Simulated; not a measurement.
Ionisation ladder of americium, from Am XXIII to Am XLIV. Each ion is in the ground configuration listed by NIST, and IE = E(next ion) - E(this ion). All-electron calculation, scalar-relativistic Kohn-Sham, BLYP, spin-polarised, spherical densities, finite nucleus; open shells are filled with parallel spins first (spin-orbit coupling, left out, can overturn this in heavy ions); Fermi nuclear charge, rms radius 5.9048 fm. Program: a radial shooting solver on a logarithmic mesh with Libxc functionals.

| species | configuration | E (hartree) | IE, Delta-SCF (eV) | -e(HOMO) (eV) | HOMO | IE, NIST (eV) | kind | error (eV) |
|---|---|---|---|---|---|---|---|---|
| Am XXIII | [Xe] 4f14 5d5 | -30195.4203 | 581.56 | 566.79 | 5d up | 571 | theory | +10.6 |
| Am XXIV | [Xe] 4f14 5d4 | -30174.0483 | 612.07 | 597.16 | 5d up | 616 | theory | -3.9 |
| Am XXV | [Xe] 4f14 5d3 | -30151.5551 | 642.87 | 627.84 | 5d up | 646 | theory | -3.1 |
| Am XXVI | [Xe] 4f14 5d2 | -30127.9302 | 673.90 | 658.78 | 5d up | 680 | theory | -6.1 |
| Am XXVII | [Xe] 4f14 5d1 | -30103.1649 | 705.10 | 689.92 | 5d up | 711 | theory | -5.9 |
| Am XXVIII | [Xe] 4f14 | -30077.2530 | 878.06 | 861.79 | 5p | 870 | theory | +8.1 |
| Am XXIX | [Kr] 4d10 4f14 5s2 5p5 | -30044.9847 | 912.05 | 895.80 | 5p down | 900 | theory | +12.1 |
| Am XXX | [Kr] 4d10 4f14 5s2 5p4 | -30011.4675 | 946.08 | 929.80 | 5p down | 940 | theory | +6.1 |
| Am XXXI | [Kr] 4d10 4f14 5s2 5p3 | -29976.6997 | 988.37 | 971.58 | 5p up | 980 | theory | +8.4 |
| Am XXXII | [Kr] 4d10 4f14 5s2 5p2 | -29940.3778 | 1023.5 | 1006.7 | 5p up | 1090 | theory | -66.5 |
| Am XXXIII | [Kr] 4d10 4f14 5s2 5p1 | -29902.7646 | 1058.5 | 1041.9 | 5p up | 1130 | theory | -71.5 |
| Am XXXIV | [Kr] 4d10 4f14 5s2 | -29863.8654 | 1238.1 | 1220.0 | 5s | 1240 | theory | -1.9 |
| Am XXXV | [Kr] 4d10 4f14 5s1 | -29818.3660 | 1279.8 | 1261.4 | 5s up | 1280 | theory | -0.2 |
| Am XXXVI | [Kr] 4d10 4f14 | -29771.3345 | 1515.4 | 1482.7 | 4f | 1410 | theory | +105.4 |
| Am XXXVII | [Kr] 4d10 4f13 | -29715.6431 | 1582.6 | 1549.4 | 4f down | 1490 | theory | +92.6 |
| Am XXXVIII | [Kr] 4d10 4f12 | -29657.4832 | 1650.8 | 1617.1 | 4f down | 1570 | theory | +80.8 |
| Am XXXIX | [Kr] 4d10 4f11 | -29596.8184 | 1719.9 | 1685.8 | 4f down | 1650 | theory | +69.9 |
| Am XL | [Kr] 4d10 4f10 | -29533.6131 | 1790.0 | 1755.4 | 4f down | 1730 | theory | +60.0 |
| Am XLI | [Kr] 4d10 4f9 | -29467.8326 | 1861.0 | 1826.0 | 4f down | 1820 | theory | +41.0 |
| Am XLII | [Kr] 4d10 4f8 | -29399.4429 | 1932.9 | 1897.5 | 4f down | 1900 | theory | +32.9 |
| Am XLIII | [Kr] 4d10 4f7 | -29328.4109 | 2023.5 | 1987.2 | 4f up | 1980 | theory | +43.5 |
| Am XLIV | [Kr] 4d10 4f6 | -29254.0471 | 2098.4 | 2061.6 | 4f up | 2070 | theory | +28.4 |

Reference values: NIST Atomic Spectra Database (exp. = measured, semi-emp. = semi-empirical, theory = theoretical value adopted there). The ionisation energy per charge of the ion left behind rises most, in proportion, at Am XXVIII ([Xe] 4f14), from 26.115 to 31.359 eV. Open shells are spherical and high-spin; term and fine-structure splittings are not resolved. Spin-orbit splitting is averaged out at the scalar-relativistic level.

Run times: 23 timed runs behind this needed 0.28 to 0.38 s of wall time each (median 0.33 s), on one thread (processor not recorded).
